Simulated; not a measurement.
Reactions of C2H3Ga (`C#[C][GaH2]`).

Program: an electronic-structure code. Geometries: PBE0-D4/def2-TZVP. ΔE: electronic, gas phase. CCSD(T)/CBS adds triple-zeta CCSD(T) − MP2 to the extrapolated MP2 energy (def2 sets, frozen cores). This one scheme is used for every species. DFT in def2-TZVPP. B3LYP here is the variant with VWN-RPA as its local correlation; programs differ in this. For Ga, Se outer-core shells are correlated without core-valence functions, which leaves a few kJ/mol of doubt a bond. Scalar relativity is left out up to krypton. Each species was taken in one conformer, which may not be the lowest. Close contacts that the SMILES don't draw, and that count in the energies: Ga···N 2.54 Å in `C[CH](N)[GaH2]`.

| reaction | CCSD(T)/def2-SVP (kJ/mol) | B2PLYP (kJ/mol) | B3LYP-D4 (kJ/mol) |
| --- | --- | --- | --- |
| `C#[C][GaH2]` + `F[SiH2]F` → `C#C[SiH](F)F` + `[GaH3]` | 6 | 4 | -1 |
| `C#[C][GaH2]` + `CCN` → `C[CH](N)[GaH2]` + `C#C` | 79 | 79 | 72 |
| `C#[C][GaH2]` + `[F][GaH][Cl]` → `C#[C][Ga]([F])[Cl]` + `[GaH3]` | 10 | 17 | 17 |
| `C#[C][GaH2]` + `B1CN1` → `[GaH2][N]1BC1` + `C#C` | -28 | -28 | -29 |
| `C#[C][GaH2]` + `NB1CS1` → `[GaH2][NH]B1CS1` + `C#C` | -17 | -11 | -13 |
| `C#[C][GaH2]` + `[SiH3]CS` → `[SiH3]C[S][GaH2]` + `C#C` | -58 | -56 | -63 |
| `C#[C][GaH2]` + `C[SeH]` → `C[Se][GaH2]` + `C#C` | -68 | -71 | -75 |

Give the CCSD(T)/CBS values in the same order. (Estimate.)

Computed: 6, 71, 17, -28, -16, -61, -74 kJ/mol.

Largest T1 diagnostic: 0.014, for `C[CH](N)[GaH2]`.

Wall-clock times of runs on species here (4 to 12 atoms): CCSD(T)/def2-SVP single point (17 runs), 0.25 to 13 s each on 2 to 4 threads; PBE0-D4/def2-TZVP vibrational analysis (16 runs), 4.1 s to 3.1 min each on 2 to 4 threads, plus one NVIDIA H100 GPU for 2 of the runs. They ran on various AMD EPYC, Arm Neoverse and Intel Xeon processors (where recorded). Some hosts and some GPUs were shared with other jobs. The program was a development build.
